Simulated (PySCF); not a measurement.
Fractional electron number in At²⁺ (astatine, charge +2)

The 6p alpha orbital of [Xe] 4f14 5d10 6s2 6p3 is emptied in steps (occupation f), with all orbitals relaxed, ending at [Xe] 4f14 5d10 6s2 6p2. All numbers are calculated (PySCF 2.14, a scalar-relativistic core potential, in def2-SVP with the def2 core potential (60 electrons)). The exact energy is a straight line in f; departures are measured from the line between the end points of the same method.

```csv
f,UHF (eV),LDA (eV),PBE (eV),PBE0 (eV),r2SCAN (eV),LC-wPBE (eV),BHandHLYP (eV),wB97X (eV),B3LYP (eV),BLYP (eV)
1,0.000,0.000,0.000,0.000,0.000,0.000,0.000,0.000,0.000,0.000
0.8,0.064,-0.750,-0.730,-0.532,-0.685,-0.093,-0.350,-0.144,-0.587,-0.745
0.6,0.095,-1.127,-1.095,-0.796,-1.019,-0.138,-0.525,-0.218,-0.882,-1.120
0.4,0.094,-1.128,-1.094,-0.794,-1.009,-0.135,-0.526,-0.221,-0.882,-1.121
0.2,0.062,-0.752,-0.728,-0.528,-0.667,-0.087,-0.351,-0.149,-0.588,-0.748
0,0.000,0.000,0.000,0.000,0.000,0.000,0.000,0.000,0.000,0.000
```

```json
{"method": "UHF", "E(f=0) − E(f=1) (eV)": "28.191", "−ε at f=1 (eV)": "28.597", "−ε at f=0.4 (eV)": "28.107"}
{"method": "LDA", "E(f=0) − E(f=1) (eV)": "28.814", "−ε at f=1 (eV)": "24.138", "−ε at f=0.4 (eV)": "29.750"}
{"method": "PBE", "E(f=0) − E(f=1) (eV)": "28.609", "−ε at f=1 (eV)": "24.049", "−ε at f=0.4 (eV)": "29.526"}
{"method": "PBE0", "E(f=0) − E(f=1) (eV)": "28.715", "−ε at f=1 (eV)": "25.389", "−ε at f=0.4 (eV)": "29.388"}
{"method": "r2SCAN", "E(f=0) − E(f=1) (eV)": "28.842", "−ε at f=1 (eV)": "24.530", "−ε at f=0.4 (eV)": "29.733"}
{"method": "LC-wPBE", "E(f=0) − E(f=1) (eV)": "28.764", "−ε at f=1 (eV)": "28.171", "−ε at f=0.4 (eV)": "28.892"}
{"method": "BHandHLYP", "E(f=0) − E(f=1) (eV)": "28.592", "−ε at f=1 (eV)": "26.407", "−ε at f=0.4 (eV)": "29.028"}
{"method": "wB97X", "E(f=0) − E(f=1) (eV)": "28.338", "−ε at f=1 (eV)": "27.445", "−ε at f=0.4 (eV)": "28.511"}
{"method": "B3LYP", "E(f=0) − E(f=1) (eV)": "28.646", "−ε at f=1 (eV)": "24.979", "−ε at f=0.4 (eV)": "29.380"}
{"method": "BLYP", "E(f=0) − E(f=1) (eV)": "28.389", "−ε at f=1 (eV)": "23.739", "−ε at f=0.4 (eV)": "29.320"}
```

Orbital energy along the path (eV):

```csv
f,UHF,LDA,PBE,PBE0,r2SCAN,LC-wPBE,BHandHLYP,wB97X,B3LYP,BLYP
1,-28.597,-24.138,-24.049,-25.389,-24.530,-28.171,-26.407,-27.445,-24.979,-23.739
0.8,-28.427,-25.994,-25.871,-26.725,-26.298,-28.422,-27.279,-27.791,-26.441,-25.587
0.6,-28.264,-27.866,-27.699,-28.060,-28.041,-28.663,-28.153,-28.145,-27.909,-27.449
0.4,-28.107,-29.750,-29.526,-29.388,-29.733,-28.892,-29.028,-28.511,-29.380,-29.320
0.2,-27.955,-31.636,-31.345,-30.703,-31.369,-29.105,-29.906,-28.890,-30.851,-31.193
0,-27.809,-33.513,-33.153,-32.003,-32.975,-29.291,-30.790,-29.267,-32.317,-33.061
```

Reference removal energy between the ground levels: 26.58 ± 0.05 eV (semi-empirical (NIST evaluation); NIST Atomic Spectra Database, ionization energies). The calculation has no spin-orbit coupling. UHF lacks correlation.

Run times: 10 timed runs behind this took 0.05 to 3.8 s of wall time each (median 2 s), on one thread of Arm Neoverse V2. The hosts were shared with other jobs.
